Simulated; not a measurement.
```yaml
crystal:
  periodic: [false, false, false]
  atoms:
    - {symbol: C, position_ang: [-0.613414, -0.710107, 1.087734]}
    - {symbol: N, position_ang: [-0.007284, 0.011025, 0.018752]}
    - {symbol: C, position_ang: [1.200746, -0.598942, -0.474729]}
    - {symbol: Sc, position_ang: [-0.798347, 1.619765, -0.739543]}
    - {symbol: F, position_ang: [0.111265, 2.460866, -2.187580]}
    - {symbol: F, position_ang: [-2.363776, 2.257398, 0.033414]}
    - {symbol: H, position_ang: [0.069764, -0.799725, 1.972557]}
    - {symbol: H, position_ang: [-0.810342, -1.742605, 0.764824]}
    - {symbol: H, position_ang: [-1.522242, -0.316486, 1.441889]}
    - {symbol: H, position_ang: [1.568486, -0.010182, -1.266769]}
    - {symbol: H, position_ang: [1.048025, -1.600882, -0.872535]}
    - {symbol: H, position_ang: [1.935152, -0.678193, 0.330325]}
basis:
  gaussian: {orbitals: 6-31G}
total_charge: -3
magnetization: {spin_polarized: true, initial_magnetization: 1}
hamiltonian: {xc: {name: wB97}}
output: {forces: true}
```

```sh
$ dft run in.yaml --threads 4 --pin off --events-out ev --progress --plain --max-ram 11315MiB
```

Output, abridged:

```
Functional definition: wB97
1128 factors; integrals over basis functions are off by at most 2.0e-4 eV
426 factors; integrals over basis functions are off by at most 3.2e-5 eV
mean field evaluation 1: about -29777.9741 eV, gradient 3.1e1 eV
mean field evaluation 2: about -29781.4704 eV, gradient 2.3e1 eV
mean field evaluation 4: about -29783.8185 eV, gradient 2.0e0 eV
mean field evaluation 8: about -29783.5641 eV, gradient 4.9e-1 eV
mean field evaluation 16: about -29783.5688 eV, gradient 9.4e-3 eV
mean field evaluation 32: about -29783.5688 eV, gradient 4.9e-5 eV
mean field -29783.56876730 eV, -1094.5259641704 hartree, gradient 2.6e-5 eV, S^2 0.771986; 6 other end points of the search recorded, 0 dependent functions left out
reference -29783.56875903 eV, -1094.5259638665 hartree; 34, 33 occupied and 52, 53 virtual orbitals, 1128 factors
Total energy: -29783.56875903 eV, -1094.5259638665 hartree
Atom 0 at    -0.613414    -0.710107     1.087734 Å, force     1.952814    -1.318190     0.022555 eV/Å
Atom 1 at    -0.007284     0.011025     0.018752 Å, force     0.270360    -0.617119     0.202070 eV/Å
Atom 2 at     1.200746    -0.598942    -0.474729 Å, force    -1.082452    -0.177047     1.236560 eV/Å
Atom 3 at    -0.798347     1.619765    -0.739543 Å, force    -0.020854     1.223423    -1.067979 eV/Å
Atom 4 at     0.111265     2.460866    -2.187580 Å, force     0.052683    -0.015482    -0.016227 eV/Å
Atom 5 at    -2.363776     2.257398     0.033414 Å, force    -0.733697     0.270661     0.389331 eV/Å
Atom 6 at     0.069764    -0.799725     1.972557 Å, force    -0.015223     0.074919     0.038854 eV/Å
Atom 7 at    -0.810342    -1.742605     0.764824 Å, force    -0.274407    -0.621583    -0.018304 eV/Å
Atom 8 at    -1.522242    -0.316486     1.441889 Å, force    -1.466537     1.035038     0.289978 eV/Å
Atom 9 at     1.568486    -0.010182    -1.266769 Å, force     0.861882     0.992899    -1.186397 eV/Å
Atom 10 at     1.048025    -1.600882    -0.872535 Å, force    -0.269633    -0.853276    -0.247901 eV/Å
Atom 11 at     1.935152    -0.678193     0.330325 Å, force     0.725064     0.005757     0.357461 eV/Å
Dipole moment:     0.956341    -1.861990     0.877290 e Å
```

(1) Something in this input is off. What?

Answers

(1) The charge is far from anything that the molecule holds. Self-consistency was reached. The result belongs to that input, not to the molecule as meant.
